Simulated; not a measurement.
Species: Fr I. Configuration: [Rn] 7s1.

Calculated with a radial shooting solver on a logarithmic mesh with Libxc functionals: Dirac Kohn-Sham, PBE, spin-unpolarised, spherical densities, finite nucleus; Fermi nuclear charge, rms radius 5.6951 fm.

Energy parts (Ry):
total: -48636.7798
kinetic: 57900.4132
electron-nucleus: -124113.2177
Hartree: 18441.7134
exchange-correlation: -865.6887

Orbitals (lengths in bohr, moments of r in powers of bohr; r(90%) holds 90 % of the orbital's charge):
| orbital | occ. | eigenvalue (Ry) | <r^2> | r(90%) | small-component weight |
|---|---|---|---|---|---|
| 1s1/2 | 2 | -7430.759 | 0.0003058 | 0.0273 | 1.12e-01 |
| 2s1/2 | 2 | -1358.114 | 0.004546 | 0.0969 | 2.61e-02 |
| 2p1/2 | 2 | -1308.031 | 0.003165 | 0.0843 | 2.62e-02 |
| 2p3/2 | 4 | -1094.242 | 0.004337 | 0.0970 | 2.26e-02 |
| 3s1/2 | 2 | -334.9419 | 0.02940 | 0.236 | 8.87e-03 |
| 3p1/2 | 2 | -312.0174 | 0.02654 | 0.227 | 8.83e-03 |
| 3p3/2 | 4 | -263.5087 | 0.03276 | 0.251 | 7.78e-03 |
| 3d3/2 | 4 | -226.1352 | 0.02477 | 0.226 | 7.67e-03 |
| 3d5/2 | 6 | -216.0252 | 0.02644 | 0.233 | 7.40e-03 |
| 4s1/2 | 2 | -81.00697 | 0.1385 | 0.502 | 3.14e-03 |
| 4p1/2 | 2 | -70.82592 | 0.1392 | 0.507 | 3.04e-03 |
| 4p3/2 | 4 | -58.55525 | 0.1684 | 0.557 | 2.64e-03 |
| 4d3/2 | 4 | -42.04248 | 0.1710 | 0.572 | 2.43e-03 |
| 4d5/2 | 6 | -39.75902 | 0.1807 | 0.587 | 2.33e-03 |
| 4f5/2 | 6 | -18.17461 | 0.1839 | 0.618 | 1.98e-03 |
| 4f7/2 | 8 | -17.61463 | 0.1891 | 0.626 | 1.94e-03 |
| 5s1/2 | 2 | -16.20638 | 0.6308 | 1.06 | 9.31e-04 |
| 5p1/2 | 2 | -12.46412 | 0.7005 | 1.13 | 8.42e-04 |
| 5p3/2 | 4 | -9.83650 | 0.8545 | 1.25 | 7.10e-04 |
| 5d3/2 | 4 | -4.42584 | 1.180 | 1.50 | 5.23e-04 |
| 5d5/2 | 6 | -4.06109 | 1.259 | 1.55 | 4.94e-04 |
| 6s1/2 | 2 | -2.07389 | 3.505 | 2.54 | 1.91e-04 |
| 6p1/2 | 2 | -1.14340 | 4.790 | 3.01 | 1.40e-04 |
| 6p3/2 | 4 | -0.80918 | 6.299 | 3.46 | 1.06e-04 |
| 7s1/2 | 1 | -0.15950 | 34.82 | 8.23 | 1.74e-05 |

The highest occupied level is 7s1/2 at -2.170 eV. Summed over all electrons, <r^2> = 101.1 bohr^2, which gives a Langevin (diamagnetic) susceptibility term of -80.1 x 10^-6 cm^3/mol. The electron density at the nucleus is 4.087e+06 e/bohr^3.

The calculation behind this took 5.7 s on one thread (processor not recorded).
